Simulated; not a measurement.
Reactions of CH8AlNSi, SMILES `C[SiH](N)[AlH2]`.

Program: an electronic-structure code. Geometries: PBE0-D4/def2-TZVP. ΔE: electronic, gas phase. CBS: MP2 limit from def2 TZ/QZ plus the TZ coupled-cluster correction, frozen cores. Elements past krypton have def2 core potentials. For Mo outer-core shells are correlated without core-valence functions, which leaves a few kJ/mol of doubt a bond. One conformer a species, not always the lowest.

**Question.** Order these by ΔE at CCSD(T)/CBS, lowest first. (An estimate is asked.)
A. `C[SiH](N)[AlH2]` + `[O]=[Mo]([OH])([OH])([Cl])[Cl]` → `C[O][Mo](=[O])([OH])([Cl])[Cl]` + `N[SiH2][AlH2]`
B. `C[SiH](N)[AlH2]` + `CC(C)S` → `C[C](C)([AlH2])S` + `C[SiH2]N`
C. `C[SiH](N)[AlH2]` + `N[SiH2]OP` → `C[SiH](N)[SiH2]N` + `[AlH2][O]P`
D. `C[SiH](N)[AlH2]` + `CC(N)=S` → `CC(=S)[NH][AlH2]` + `C[SiH2]N`

**Answer.** D (-25.5 kcal/mol), C (-8.4 kcal/mol), B (+1.7 kcal/mol), A (+16.3 kcal/mol).

Largest T1 diagnostic: 0.024, for `[O]=[Mo]([OH])([OH])([Cl])[Cl]`.

Wall-clock times of runs on species here: PBE0-D4/def2-TZVP vibrational analysis (7 runs), 69 s to 3.1 min each. They ran on 2 to 4 threads of various AMD EPYC, Arm Neoverse and Intel Xeon processors (where recorded), plus one NVIDIA H100 GPU for one of the runs. Some shared hosts and GPUs; development build.
